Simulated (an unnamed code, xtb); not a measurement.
One start relaxed at several levels (xtb for GFN2-xTB, else the unnamed code in def2-TZVP; correlated levels with the program's default frozen cores; the unnamed code runs restricted): C2H6Ge (intended: SMILES C=[CH][GeH3]), torsions set: C1-C2-Ge3-H7 = 60 deg.

```xyz
9

C     -0.0139     0.8673    -1.2971
C      0.0559     0.7747     0.0303
Ge    -0.0155    -0.9378     0.9037
H     -0.1123    -0.0211    -1.9126
H      0.0276     1.8398    -1.7767
H      0.1542     1.6721     0.6323
H      1.1660    -1.8132     0.4140
H     -1.3539    -1.6450     0.5694
H      0.0918    -0.7366     2.4367
```
Charge 0, spin multiplicity 1.

MP2 started from a stationary point reached with PBE0/def2-TZVP. The start has about Cs symmetry, which a relaxation tends to keep; saddle points are then followed down their imaginary modes, and whether a run stops on one can hang on numerical noise. Bonds are judged by distance (1.2 times the sum of covalent radii, 1.32 for bridging hydrogen, 1.5 where pieces are held stiffly; atoms across a flat four-ring of two O, N, S or halogen bridges, and doubly bridged s-block atoms, are not joined).

| level | first stationary point | lowering from it (kcal/mol) | final structure | point group | C–C bonds (Å) | C–Ge bonds (Å) | C–H bonds (Å) | lowest mode (cm⁻¹) | rough cost (core-s, shared machine) |
|---|---|---|---|---|---|---|---|---|---|
| GFN2-xTB | first-order saddle, 107i cm⁻¹ | 0.8 | same bonds | Cs | 1.323 | 1.942 | 1.079 to 1.084 | 105 | - |
| PBE | minimum | 0.0 | same bonds | Cs | 1.337 | 1.952 | 1.094 to 1.096 | 121 | 200 |
| PBE0 | first-order saddle, 126i cm⁻¹ | 1.2 | same bonds | Cs | 1.328 | 1.939 | 1.086 to 1.088 | 125 | 600 |
| MP2 | minimum | 0.0 | same bonds | Cs | ? | ? | ? | ? | 700 (from a pre-relaxed start) |

Problem. Estimate the withheld MP2 entries.

Solution. 
- MP2, C–C bonds (Å): 1.338
- MP2, C–Ge bonds (Å): 1.934
- MP2, C–H bonds (Å): 1.085 to 1.087
- MP2, lowest mode (cm⁻¹): 126
